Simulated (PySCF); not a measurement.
Ranking problems on computed properties.

Species are written as SMILES; each is one conformer at its optimised geometry, gas phase, non-relativistic unless stated. Electronic properties by PySCF.

Dipoles, sizes and rotational constants follow the conformer. The torsions of the flexible species, by atom-mapped SMILES:
- `[BH2:1]/[CH:2]=[CH:3]/[O:4][SiH3:5]`: C2–C3–O4–Si5 180°
- `[CH2:1]=[CH:2][B:3]([F:4])[F:5]`: C1–C2–B3–F4 180°
- `[CH3:1][N:2]([CH3:3])[Si:4][F:5]`: C1–N2–Si4–F5 97°
- `[SiH3:1][CH2:2][BH2-:3][PH3+:4]`: Si1–C2–B3–P4 180°
- `[CH3:1][Si:2]([CH3:3])([CH3:4])[S:5][Si:6]([CH3:7])([CH3:8])[CH3:9]`: C1–Si2–S5–Si6 -45°, Si2–S5–Si6–C7 -162°
- `[CH3:1][O:2][c:3]1[cH:4][cH:5][c:6]2[cH:7][cH:8][c:9](=[O:10])[o:11][c:12]2[cH:13]1`: C1–O2–C3–C4 180°

Question: Rank by static isotropic polarisability, lowest first (B3LYP/def2-SVPD at PBE0-D3(BJ)/def2-SVP geometries).
A. `FC1(Cl)C=C1`
B. `B/C=C/O[SiH3]`
C. `C=C=C(F)Cl`
D. `FC1=C(Cl)C1`

Answer: A (47.9 au), D (49.7 au), C (55.7 au), B (77.4 au).

By how much do the two ends of that ranking differ?

By 29.5 au, between `B/C=C/O[SiH3]` and `FC1(Cl)C=C1`.

Question: Rank by smallest rotational constant, highest first (PBE0-D3(BJ)/def2-SVP).
A. `[SiH3]C[BH2-][PH3+]`
B. `S=C=CCl`
C. `C[Si](C)(C)S[Si](C)(C)C`
D. `C=CB(F)F`
E. `CN(C)[Si]F` [triplet]
F. `COC1=CC2=C(C=CC(=O)O2)C=C1`

Answer: D (2.750 GHz), E (2.107 GHz), B (1.673 GHz), A (1.285 GHz), C (0.582 GHz), F (0.403 GHz).

Give the two extremes of that set in cm⁻¹.

`COc1ccc2ccc(=O)oc2c1`: 0.0134 cm⁻¹; `C=CB(F)F`: 0.0917 cm⁻¹.

Question: Rank by electronic spatial extent ⟨r²⟩ about the centre of nuclear charge, lowest first (B3LYP/def2-SVPD at PBE0-D3(BJ)/def2-SVP geometries).
A. `FC1=C(Cl)C1`
B. `FC1(Cl)C=C1`
C. `C=C=C(F)Cl`
D. `B/C=C/O[SiH3]`

Answer: B (441 bohr²), C (553 bohr²), A (564 bohr²), D (806 bohr²).

Question: Rank by lowest singlet excitation, highest first (TDDFT B3LYP/def2-SVPD at PBE0-D3(BJ)/def2-SVP geometries).
A. `[SiH3]O/C=C/B`
B. `FC1(Cl)C=C1`
C. `C=C=C(F)Cl`
D. `FC1CC=1Cl`

Answer: D (5.82 eV), B (5.62 eV), A (5.36 eV), C (4.34 eV).

Question: Rank by lowest triplet excitation (Tamm–Dancoff), lowest first (TDA B3LYP/def2-SVPD at PBE0-D3(BJ)/def2-SVP geometries).
A. `FC1=C(Cl)C1`
B. `FC1(Cl)C=C1`
C. `B/C=C/O[SiH3]`
D. `C=C=C(F)Cl`

Answer: C (3.47 eV), D (3.96 eV), A (4.41 eV), B (4.76 eV).

Wall time of the runs: TDDFT B3LYP/def2-SVPD (4 runs, 7 to 12 atoms), 9.8 to 78 s each; PBE0-D3(BJ)/def2-SVP geometry optimisation (6 runs, 5 to 27 atoms), 7.8 s to 4.7 min each. They ran on one thread of various Arm Neoverse and Intel Xeon processors (where recorded). This isn't a like-for-like benchmark. Some hosts were shared with other jobs.
